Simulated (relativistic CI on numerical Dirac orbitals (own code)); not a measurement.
Computed by Dirac-Coulomb-Breit CI, separate exchange-only KLI orbitals for each configuration, model QED, unscaled Slater integrals (own radial code, finite nucleus).

CI space (outside the closed core 1s2): 2s²2p⁶, 2s²2p⁵3s, 2s²2p⁵3p, 2s²2p⁵3d, 2s2p⁶3s, 2s²2p⁵4s, 2s²2p⁴3s², 2s²2p⁵4p, 2s²2p⁵4d, 2s2p⁶3p, 2s²2p⁵4f, 2s²2p⁴3s3p, 2s2p⁶3d, 2s²2p⁵5s, 2s²2p⁴3s3d, 2s²2p⁵5p, 2s²2p⁴3p², 2s²2p⁵5d, 2s²2p⁵5f, 2s²2p⁵5g, 2s²2p⁴3p3d, 2s²2p⁴3d², 2s2p⁵3s², 2s2p⁶4s, 2s2p⁵3s3p, 2s2p⁶4p, 2s2p⁶4d, 2s2p⁶4f, 2s2p⁵3s3d, 2s2p⁵3p², 2s2p⁵3p3d, 2s2p⁶5s, 2s2p⁶5p, 2s2p⁶5d, 2s2p⁶5f, 2s2p⁶5g. Levels of other configurations are missing.

At this charge energies of transitions that change n are usually good to better than 1 %, and those within a shell (Δn = 0) to a few per cent.

Outline of the computed level scheme of Ts CVIII. Lowest level of each configuration: 2s²2p⁶ ¹S0 at 0.0 eV; 2s²2p⁵3s ³P°2 at 19449.4 eV; 2s²2p⁵3p ³D2 at 19722.4 eV; 2s²2p⁵3d ³P°0 at 24045.2 eV; 2s²2p⁵4s ³P°2 at 30460.2 eV; 2s²2p⁵4p ³D2 at 30567.6 eV; 2s²2p⁵4d ³P°0 at 32316.2 eV; 2s²2p⁵4f ³G4 at 32668.8 eV.

Some strong electric-dipole decays among the lowest 45 levels: 2s²2p⁵3d ¹P°1 → 2s²2p⁶ ¹S0 (1.9e+16 s⁻¹); 2s²2p⁵4d ¹P°1 → 2s²2p⁶ ¹S0 (6.4e+15 s⁻¹); 2s²2p⁵4f ³G4 → 2s²2p⁵3d ³F°3 (1.9e+15 s⁻¹); 2s²2p⁵4f ³G5 → 2s²2p⁵3d ³F°4 (1.9e+15 s⁻¹); 2s²2p⁵3s ¹P°1 → 2s²2p⁶ ¹S0 (1.8e+15 s⁻¹); 2s²2p⁵4f ³F4 → 2s²2p⁵3d ³D°3 (1.7e+15 s⁻¹); 2s²2p⁵3d ³P°1 → 2s²2p⁶ ¹S0 (1.6e+15 s⁻¹); 2s²2p⁵4f ¹F3 → 2s²2p⁵3d ¹D°2 (1.5e+15 s⁻¹).

LS names give the leading component of a level, which can be under half, so a name can repeat, a term be missing and a line seem to break the LS rules.

The run behind this took 4.9 s of wall time on one thread (processor not recorded).
